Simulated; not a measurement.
Charge is removed step by step from the 6s1/2 level of neutral einsteinium, starting from [Rn] 5f11 7s2. Method: Dirac Kohn-Sham, PBEsol, spin-unpolarised, spherical densities, finite nucleus; open shells are shared between the two j in proportion to 2j + 1; Fermi nuclear charge, rms radius 5.85 fm (estimated from 0.836 A^(1/3) + 0.57 fm); computed with a radial shooting solver on a logarithmic mesh with Libxc functionals.

removed (e)	E - E(0) (eV)	eigenvalue (eV)	E minus straight line (eV)
0	0.000	-57.670	0.000
0.1	5.821	-58.755	-0.520
0.2	11.752	-59.866	-0.931
0.3	17.795	-61.001	-1.229
0.4	23.953	-62.157	-1.412
0.5	30.227	-63.334	-1.479
0.6	36.620	-64.529	-1.427
0.7	43.134	-65.742	-1.255
0.8	49.769	-66.971	-0.961
0.9	56.528	-68.216	-0.543
1	63.413	-69.475	0.000

Removing the whole electron costs 63.413 eV by Delta-SCF, against 57.670 eV from minus the eigenvalue at the starting occupation. Slater's transition state (half an electron removed) gives 63.334 eV. Integrating minus the eigenvalue over the occupation (Janak's theorem) gives 63.413 eV. The mean slope of the eigenvalue, de/dn, is 11.8 eV per electron.

Time and hardware: 11 timed runs behind this took 0.27 to 0.29 s of wall time each (median 0.28 s), on one thread of Arm Neoverse N1. The hosts were shared with other jobs.
